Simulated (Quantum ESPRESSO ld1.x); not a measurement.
The numbers below are computed, except where a source is named.
Q: The aim is the radium ion Ra+ in [Rn] 7s1. What will ld1.x (Quantum ESPRESSO 7.5) do with this input?

```
 &input
    zed=88.0,
    iswitch=1,
    rel=0,
    dft='PBESOL',
    config='[Rn] 7s1',
    rmax=5000.0,
    prefix='ld1',
    max_out_wfc=37,
    file_charge='ld1.rho',
 /
```

A: Harmless. The energy moves by less than 1e-5 hartree against the default mesh (-23093.041 hartree).

Output (excerpt):

```
     Program LD1 v.7.5 starts

     --------------------------- All-electron run ----------------------------

     atomic number is 88.00
     dft =PBESOL   lsd =0 sic =0 latt =0  beta=0.20 tr2=1.0E-14
     Exchange-correlation= PBESOL
                           (   1   4  10   8   0   0   0)
     mesh =2501 r(mesh) =5027.42491 a.u. xmin = -7.00 dx = 0.00800
     1 Ry =  13.60569312 eV

     n l     nl                  e(Ry)          e(Ha)          e(eV)
     1 0     1S 1( 2.00)     -6728.2242     -3364.1121    -91542.1535
     2 0     2S 1( 2.00)     -1154.8851      -577.4426    -15713.0125
     2 1     2P 1( 6.00)     -1115.4994      -557.7497    -15177.1426
     3 0     3S 1( 2.00)      -285.7149      -142.8575     -3887.3494
     3 1     3P 1( 6.00)      -266.6401      -133.3200     -3627.8232
     4 0     4S 1( 2.00)       -69.4914       -34.7457      -945.4787
     4 1     4P 1( 6.00)       -60.8568       -30.4284      -827.9985
     3 2     3D 1(10.00)      -230.9845      -115.4923     -3142.7047
     5 0     5S 1( 2.00)       -14.6708        -7.3354      -199.6069
     5 1     5P 1( 6.00)       -11.4819        -5.7410      -156.2197
     4 2     4D 1(10.00)       -44.8062       -22.4031      -609.6191
     6 0     6S 1( 2.00)        -2.4777        -1.2389       -33.7113
     5 2     5D 1(10.00)        -6.0216        -3.0108       -81.9275
     4 3     4F 1(14.00)       -22.7316       -11.3658      -309.2789
     6 1     6P 1( 6.00)        -1.6440        -0.8220       -22.3671
     7 0     7S 1( 1.00)        -0.5128        -0.2564        -6.9768

     final scf error:  5.7E-15 reached in  27 iterations

     Etot =  -46186.082982 Ry,  -23093.041491 Ha, -628393.671610 eV

     Ekin =   46175.381488 Ry,   23087.690744 Ha,  628248.070363 eV
     Encl = -109618.301199 Ry,  -54809.150599 Ha,-1491432.966773 eV
     Eh   =   18057.047294 Ry,    9028.523647 Ha,  245678.644186 eV
     Exc  =    -800.210565 Ry,    -400.105283 Ha,  -10887.419386 eV
```

Run on one thread of a shared host, so times are rough (Intel(R) Xeon(R) Processor @ 2.60GHz): 0.66 s of CPU time, 0.69 s wall, 27 iterations on 2501 mesh points.
